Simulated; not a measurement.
A set of 12 reactions (substitution), with CCSD(T)/CBS values in kJ/mol:

```tsv
reaction	ΔE
`C=C[Si](O)(Cl)OC` + `F[Si](F)(F)[SeH]` → `C=C[Se][Si](F)(F)F` + `CO[SiH](O)Cl`	51.9
`O=C(S)CO` + H₂Se → `O=C(S)C[SeH]` + H₂O	-34.8
`CCOB(O)O` + `ClB(Cl)[SeH]` → `C[Se]B(Cl)Cl` + `COB(O)O`	8.0
`C=CCCl` + `O[SiH3]` → `C=CCO[SiH3]` + HCl	27.4
`COCSC` + `OBCl` → `COBCl` + `COCS`	54.2
`[SiH3]O/C=C\S` + HBr → `[SiH3]O/C=C\Br` + H₂S	17.9
`BC(Cl)C(=C)F` + CH₃NH₂ → `C=C(F)NC` + `BCCl`	11.9
`C=CCN[SiH3]` + H–F → `FCN[SiH3]` + `C=C`	26.7
`CC1CCN1` + `[NH2][InH][OH]` → `C[NH][InH][OH]` + `C1CNC1`	58.1
`BCCl` + `O[SiH3]` → `BCO[SiH3]` + HCl	30.5
`[CH3][Al]([NH2])[CH]=O` + `OC[SiH2]O` → `COC[SiH2]O` + `[NH2][AlH][CH]=O`	86.8
`C=CI` + `O[SiH2][SeH]` → `C=C[Se][SiH2]O` + HI	-4.5
```

Isolated molecules relaxed with PBE0-D4/def2-TZVP; ΔE leaves out vibrations. CBS: MP2 limit from def2 TZ/QZ plus the TZ coupled-cluster correction, frozen cores. This one scheme is used for every species. Double bonds are as drawn, so ΔE can hold a change between cis and trans. DFT in def2-TZVPP. B3LYP here is the variant with VWN-RPA as its local correlation; programs differ in this. Elements past krypton have def2 core potentials. For Br, I, In, Se outer-core shells are correlated without core-valence functions, which leaves a few kJ/mol of doubt a bond. Scalar relativity is left out up to krypton. One conformer a species, not always the lowest. Close contacts that the SMILES don't draw, and that count in the energies: Cl···B 2.12 Å in `BC(Cl)C(=C)F`.

(1) Give the mean, mean absolute and largest difference (level minus CCSD(T)/CBS, kJ/mol) for: PBE-D4, PBE0-D4, B3LYP-D4, ωB97M-V, B2PLYP, r2SCAN, PBE0, B3LYP, HF/def2-TZVPP, CCSD/def2-TZVPP, CCSD(T)/def2-TZVPP, SCS-MP2/def2-QZVPP, HF/CBS(def2), MP2/CBS(def2). (Best estimate.)

The largest T1 diagnostic in the set is 0.016, for `[NH2][InH][OH]` (customary mark 0.02).

CCSD(T)/CBS is a level of theory with its own doubt, and the functionals carry their triple-zeta basis error, so these figures describe this set and don't rank the functionals.

## Answers

(1) The calculation gave: 
```json
{"level": "PBE-D4", "mean": "-1.2", "mean absolute": "3.8", "largest": "10.1"}
{"level": "PBE0-D4", "mean": "-0.7", "mean absolute": "3.0", "largest": "11.2"}
{"level": "B3LYP-D4", "mean": "-4.0", "mean absolute": "5.6", "largest": "-13.8"}
{"level": "ωB97M-V", "mean": "-1.3", "mean absolute": "4.2", "largest": "12.7"}
{"level": "B2PLYP", "mean": "-2.5", "mean absolute": "4.3", "largest": "-14.6"}
{"level": "r2SCAN", "mean": "-0.6", "mean absolute": "3.9", "largest": "-15.7"}
{"level": "PBE0", "mean": "-0.3", "mean absolute": "4.0", "largest": "16.4"}
{"level": "B3LYP", "mean": "-3.3", "mean absolute": "7.4", "largest": "-23.7"}
{"level": "HF/def2-TZVPP", "mean": "-6.3", "mean absolute": "12.6", "largest": "-37.9"}
{"level": "CCSD/def2-TZVPP", "mean": "-2.7", "mean absolute": "4.5", "largest": "8.2"}
{"level": "CCSD(T)/def2-TZVPP", "mean": "-2.2", "mean absolute": "3.2", "largest": "5.3"}
{"level": "SCS-MP2/def2-QZVPP", "mean": "-1.4", "mean absolute": "2.0", "largest": "-4.7"}
{"level": "HF/CBS(def2)", "mean": "-6.2", "mean absolute": "12.6", "largest": "-37.9"}
{"level": "MP2/CBS(def2)", "mean": "2.0", "mean absolute": "5.0", "largest": "-10.9"}
```

Wall-clock times of runs on species here (2 to 14 atoms): PBE-D4/def2-TZVPP single point (45 runs), 0.2 to 4.5 s each on 2 to 4 threads, plus one NVIDIA H100 GPU for 3 of the runs; B3LYP-D4/def2-TZVPP single point (45 runs), 0.25 to 7.5 s each on 2 to 4 threads, plus one NVIDIA H100 GPU for 3 of the runs; CCSD(T)/def2-QZVPP single point (11 runs), 0.75 s to 4.8 min each on 2 threads, plus one NVIDIA H100 GPU for 3 of the runs; wB97M-V/def2-TZVPP single point (45 runs), 0.55 to 17 s each on 2 to 4 threads, plus one NVIDIA H100 GPU for 3 of the runs; PBE0-D4/def2-TZVP relaxation (45 runs), 0.6 s to 1.7 min each on 2 to 4 threads, plus one NVIDIA H100 GPU for 4 of the runs; PBE0-D4/def2-TZVP vibrational analysis (32 runs), 0.8 s to 4.2 min each on 2 to 4 threads. They ran on various AMD EPYC, Arm Neoverse and Intel Xeon processors (where recorded). Some hosts and some GPUs were shared with other jobs. The program was a development build.
